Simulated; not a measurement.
Start from `BC1C=N1` and change one atom or group to get `CC1C=N1`.

PBE0-D4/def2-TZVP geometries, multiplicity 1.

```csv
property,`BC1C=N1`
LUMO energy (PBE0/def2-TZVPP) / eV,-1.73
HOMO energy (B3LYP/def2-TZVPP) / eV,-8.08
HOMO energy (ωB97M-V/def2-TZVPP) / eV,-10.54
HOMO energy (PBE0/def2-TZVPP) / eV,-8.32
HOMO–LUMO gap (PBE/def2-TZVPP) / eV,4.39
size of the dipole moment (PBE/def2-TZVPP) / D,2.31
```

Problem. Give the same properties after the change, and the shifts. (Estimate.)

Solution. The program gave:
| property | `CC1C=N1` | shift |
| --- | --- | --- |
| LUMO energy (PBE0/def2-TZVPP) / eV | -0.49 | 1.24 |
| HOMO energy (B3LYP/def2-TZVPP) / eV | -7.38 | 0.70 |
| HOMO energy (ωB97M-V/def2-TZVPP) / eV | -9.88 | 0.66 |
| HOMO energy (PBE0/def2-TZVPP) / eV | -7.59 | 0.73 |
| HOMO–LUMO gap (PBE/def2-TZVPP) / eV | 4.60 | 0.21 |
| size of the dipole moment (PBE/def2-TZVPP) / D | 2.07 | -0.24 |

With PBE0 the HOMO rises by 0.73 eV and the LUMO rises by 1.24 eV, so the gap widens by about 0.51 eV. PBE moves the HOMO by 0.84 eV and ωB97M-V by 0.66 eV. The zero-point energy changes by 45.8 kJ/mol with +3 modes. Dipoles are sizes alone; their direction can turn.

B3LYP here is the variant with VWN-RPA as its local correlation; programs differ in this.

Positive LUMOs are unbound, so they and the gaps depend on the basis.

Wall-clock times of runs on species here (8 to 9 atoms): PBE0-D4/def2-TZVPP single point (2 runs), 2 to 2.6 s each; B97M-V/def2-TZVPP single point (2 runs), 8 to 9 s each; PBE0-D4/def2-TZVP relaxation (2 runs), 18 to 22 s each; PBE0-D4/def2-TZVP vibrational analysis (2 runs), 80 to 97 s each. They ran on 2 threads of Arm Neoverse V1. The hosts were shared, so the times are rough. The program was a development build.
